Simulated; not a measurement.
Exchange energies: the exact (Fock) value of the Kohn-Sham orbitals and density-functional approximations, in hartree. Species: F2+ [He] 2s2 2p3; B2+ [He] 2s1; Pb75+ [He] 2s2 2p3; C3+ [He] 2s1; Bi [Hg] 6p3. Calculated with a radial shooting solver on a logarithmic mesh with Libxc functionals: non-relativistic Kohn-Sham, LDA (Slater exchange, Perdew-Wang correlation), spin-polarised, spherical densities, point nucleus. Every spin shell is full or empty, so the densities are truly spherical. Functionals are evaluated on that one density, not self-consistently.

functional       F2+       B2+     Pb75+       C3+        Bi
exact       -9.15470  -3.19714  -102.910  -3.91930  -366.035
LDA          -8.2184   -2.7706   -93.191   -3.3978   -352.32
PBEsol       -8.7536   -3.0188   -98.583   -3.7004   -359.51
PW91         -9.1130   -3.1673   -102.26   -3.8815   -366.15
PW86         -9.2005   -3.2130   -102.96   -3.9371   -364.51
SOGGA        -8.7453   -3.0132   -98.491   -3.6934   -359.49
B86b         -9.1455   -3.1862   -102.56   -3.9045   -365.98
G96          -9.1474   -3.1944   -102.82   -3.9152   -367.69
revTPSS      -9.1398   -3.2053   -102.31   -3.9288   -362.70
TASK         -8.9182   -3.1523   -100.32   -3.8593   -359.46
MVS          -9.1278   -3.1914   -102.41   -3.9099   -366.26

Time and hardware: 5 timed runs behind this needed 0.07 to 0.31 s of wall time each (median 0.08 s), on one thread (processor not recorded).
